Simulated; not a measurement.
Minus the highest occupied eigenvalue as an estimate of the ionisation energy, Pa to Pa19+. The LB94 potential has the -1/r tail that LDA and GGA lack but no energy functional. Method: Dirac Kohn-Sham, LB94 model potential, spin-unpolarised, spherical densities, finite nucleus; open shells fill j = l - 1/2 first; Fermi nuclear charge, rms radius 5.6995 fm; computed with a radial shooting solver on a logarithmic mesh with Libxc functionals.

species       configuration   HOMO  -e(HOMO) (eV)  <r> (bohr)  IE, NIST (eV)       kind
Pa         [Rn] 5f2 6d1 7s2  6d3/2          5.996        3.00            5.9  semi-emp.
Pa+            [Rn] 5f2 7s2  7s1/2         13.440        3.62           11.9  semi-emp.
Pa2+           [Rn] 5f2 6d1  6d3/2         19.746        2.67           18.6  semi-emp.
Pa3+               [Rn] 5f2  5f5/2         31.623        1.44           30.9  semi-emp.
Pa4+               [Rn] 5f1  5f5/2         45.954        1.35           44.3     theory
Pa5+                   [Rn]  6p3/2         74.666        1.76             72     theory
Pa6+               [Hg] 6p5  6p3/2         87.671        1.72             85     theory
Pa7+               [Hg] 6p4  6p3/2         101.13        1.69             99     theory
Pa8+               [Hg] 6p3  6p3/2         115.04        1.65            111     theory
Pa9+               [Hg] 6p2  6p1/2         142.04        1.48            137     theory
Pa10+              [Hg] 6p1  6p1/2         157.96        1.45            153     theory
Pa11+                  [Hg]  6s1/2         195.45        1.34            187     theory
Pa12+    [Xe] 4f14 5d10 6s1  6s1/2         213.21        1.32            203     theory
Pa13+        [Xe] 4f14 5d10  5d5/2         293.28       0.883            292     theory
Pa14+         [Xe] 4f14 5d9  5d5/2         318.70       0.871            316     theory
Pa15+         [Xe] 4f14 5d8  5d5/2         344.63       0.860            342     theory
Pa16+         [Xe] 4f14 5d7  5d5/2         371.06       0.850            369     theory
Pa17+         [Xe] 4f14 5d6  5d5/2         397.97       0.839            395     theory
Pa18+         [Xe] 4f14 5d5  5d5/2         425.37       0.829            423     theory
Pa19+         [Xe] 4f14 5d4  5d3/2         463.02       0.801            460     theory

Reference values: NIST Atomic Spectra Database (exp. = measured, semi-emp. = semi-empirical, theory = theoretical value adopted there). Spin polarisation and multiplet splitting are left out.

Beside tabulated values, note that spin-unpolarised runs miss the spin-polarisation part of the exchange energy of open shells.

Cost: 20 timed runs behind this took 0.16 to 4 s of wall time each (median 0.18 s), on one thread (processor not recorded).
